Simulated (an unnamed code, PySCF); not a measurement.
Gas-phase reaction in SMILES: [Se](Cl)Cl → Cl[Se]Cl as triplet, charge 0
All structures are relaxed separately with B3LYP-D3(BJ) in the unnamed code; no conformer search. The spin state of an ion or metal species was assumed, not searched.
Geometry of the first species:
```
Se
Cl 1 2.1758
Cl 1 2.1758 2 101.74
```
Charge 0, spin multiplicity 1.

Quantity: adiabatic triplet-singlet gap (electronic energy difference), in kJ/mol. Cores are frozen in MP2, double hybrids, RPA and coupled cluster. Open shells: UHF or UKS. Spin-orbit coupling is left out. Frozen are the shells of the preceding noble gas and the d and f shells that filled before the atom's block. No relativistic terms. Basis-set limits of correlation are two-point, X^-3; Hartree-Fock from the larger set. The bracket is a focal-point correction in the basis named.

```csv
level,program,adiabatic triplet-singlet gap (kJ/mol)
BLYP/def2-TZVPD,unnamed code,64.3
BP86-D4/def2-TZVPD,PySCF + dftd4,73.3
PBE0/def2-QZVPP,unnamed code,95.6
M06-2X/def2-TZVPD,PySCF,110.9
```

Question: What does RI-MP2/CBS(def2-TZVPPD,def2-QZVPPD)+[CCSD(T)-MP2]/def2-TZVPPD (unnamed code) give?

Answer: 124.3 kJ/mol
